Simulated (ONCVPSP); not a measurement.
Before and after: ONCV potential for Ra (Z = 88)

ONCVPSP 4.0.1 input, shortened (lines: element, Z, core and valence counts, functional; n l f; lmax; l rc ep ncon nbas qcut; lloc lpopt rc5 dvloc0; l nproj debl; icmod fcfact rcfact), LDA (Perdew-Zunger), scalar-relativistic:

```
  Ra 88.00   13    4        3      upf
    1    0    2.00
    2    0    2.00
    2    1    6.00
    3    0    2.00
    3    1    6.00
    3    2   10.00
    4    0    2.00
    4    1    6.00
    4    2   10.00
    4    3   14.00
    5    0    2.00
    5    1    6.00
    5    2   10.00
    6    0    2.00
    6    1    6.00
    7    0    1.50
    7    1    0.50
    3
    0    2.60    0.00    4    7    3.90
    1    3.15    0.00    4    9    3.70
    2    3.40    0.08    5    9    2.60
    3    2.75    0.08    4    7    3.70
    4    5    2.35    0.00
    0    2    2.80
    1    2    3.10
    2    1    2.50
    3    2    2.50
    3    4.75    1.55
```

In the d channel the program set the typed energies aside and used 0.050 Ha.

Change: core correction Teter function, fcfact 4.75, rcfact 2.08.

Cutoffs: the cutoffs (Ha) at which the residual kinetic energy of the hardest occupied pseudo-wave falls to 1 and 0.1 mHa per electron; they do not see the model core or the augmentation charge, which bear on the density cutoff. Errors are all-electron minus pseudo energies relative to the spin-unpolarised reference configuration.

**Question.** What does the change do?

**Answer.** The potential gets neither clearly harder nor softer (6.3 Ha and 8.0 Ha → 6.3 Ha and 8.0 Ha); of the 4 tests that both files solve, the error grows in 3 and shrinks in 0 by more than 15 % and 0.3 meV (median size 0.8 → 5.1 meV); neither file shows a bound ghost. A model core, the more so a compact one, raises the density cutoff, which this test does not measure.

```tsv
quantity	base	changed
cutoff, loose	6.3 Ha	6.3 Ha
cutoff, tight	8.0 Ha	8.0 Ha
bound ghosts	none	none
GHOST(+) flags under 300 eV	s at 90.1 eV	s at 90.1 eV
error for 6s2 6p6 7s2 7p0, meV [ΔE -1.20 eV]	-0.2	-3.0
error for 6s2 6p6 7s1 7p0, meV [ΔE 4.45 eV]	-1.1	-7.2
error for 6s2 6p6 7s0 7p0, meV [ΔE 14.80 eV]	-6.4	-113
error for 6s2 6p6 7s1.5 7p0, meV [ΔE 1.06 eV]	-0.4	-0.7
s: phases at 2.63 bohr within 0.05 rad from the reference energy up to (Ha; the scan ends near 5)	2.8	2.8
p: phases at 3.19 bohr within 0.05 rad from the reference energy up to (Ha; the scan ends near 5)	2.3	2.3
d: phases at 3.45 bohr within 0.05 rad from the reference energy up to (Ha; the scan ends near 5)	0.8	0.8
f: phases at 2.80 bohr within 0.05 rad from the reference energy up to (Ha; the scan ends near 5)	0.9	0.9
rms error of d²Exc/dni dnj with the model core, mHa	1.06	3.53
```

Base: The cutoffs count occupied waves only; projector 2 of the f channel, the hardest unoccupied one, needs 35 Ha at the loose tolerance. Changed file: The cutoffs count occupied waves only; projector 2 of the f channel, the hardest unoccupied one, needs 35 Ha at the loose tolerance.

Two timed runs behind this took 6.5 s of wall time each, on one thread (processor not recorded).
